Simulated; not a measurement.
## Cu⁺ ··· C$_{2}$H$_{3}$N

The pair of Cu⁺ (SMILES [Cu+], atom 1) and C$_{2}$H$_{3}$N (SMILES CC#N, atoms 2–7), both closed shells, in one local arrangement (a lower one may exist), relaxed at PBE0-D4/def2-TZVP:

```xyz
7
angstrom
Cu -1.0430 0.0021 -3.2272
C 0.3245 -0.0006 1.0021
C -0.1195 0.0002 -0.3651
N -0.4730 0.0008 -1.4550
H 1.1266 -0.7319 1.1239
H 0.6944 0.9928 1.2653
H -0.5101 -0.2633 1.6559
```

Computed with an electronic-structure code (basis: def2-TZVPPD, with def2-QZVPPD for the basis limit); correlated methods freeze the cores. The 3s and 3p shells of Cu and Zn are frozen; filled d shells are correlated. B3LYP uses VWN-RPA correlation. Extrapolation: Hartree–Fock as exp(−7.88 √X), correlation as X^−2.97. Interaction energies count from these two fragments, frozen as in the pair, with the counterpoise correction; negative means bound.

(1) What is the interaction energy by CCSD(T) at an estimated basis limit (MP2 extrapolated from triple and quadruple zeta, plus CCSD(T) − MP2 in triple zeta)? (Judge from chemistry; the value comes from the calculation.)

(2) Which atoms make the shortest contact between the fragments?

T1 diagnostic: at most 0.021.

Results:

(1) By the calculation: -238.1 kJ/mol. Hartree–Fock alone gives -174.8 kJ/mol at the basis limit. It counts from the two fragments frozen as in the pair.

The same quantity by other methods in triple zeta, and each one's difference from that estimate:
| method | E_int (kJ/mol) | difference |
| --- | --- | --- |
| PBE-D4 | -286.8 | -48.7 |
| revPBE-D4 | -269.1 | -31.0 |
| BLYP-D4 | -282.0 | -43.9 |
| r2SCAN-D4 | -285.9 | -47.8 |
| B97M-V | -277.0 | -38.9 |
| PBE0-D4 | -258.0 | -19.9 |
| B3LYP-D4 | -262.0 | -23.9 |
| HSE06-D4 | -257.5 | -19.4 |
| wB97X-V | -248.3 | -10.2 |
| wB97M-V | -245.3 | -7.2 |
| B2PLYP | -249.2 | -11.1 |
| HF | -174.1 | 64.0 |
| MP2 | -236.0 | 2.1 |
| CCSD | -215.5 | 22.6 |
| CCSD(T) | -224.0 | 14.1 |
Differences are method less estimate.

(2) Cu1 and N4, 1.86 Å apart.

Energy to bend the free fragments (PBE0-D4 minima) into their shapes in the pair, CCSD(T)/def2-TZVPPD: C$_{2}$H$_{3}$N 1.6 kJ/mol. This must be added to the interaction energy to get the binding energy from relaxed fragments.

Basis-set superposition shift (counterpoise-corrected less uncorrected): CCSD(T) 7.9; MP2 7.3; HF 1.8; PBE0-D4 2.1; wB97M-V 1.9 kJ/mol.

For scale, one of the runs: CCSD(T)/def2-TZVPPD, 229 basis functions, launched by `dft run in.yaml --threads 4 --pin off --events-out ev --progress --plain --max-ram 9574MiB`. Hardware: 4 CPU threads of an Intel Xeon 6975P-C, shared host. Wall time 24 s; peak host memory 4 GiB.
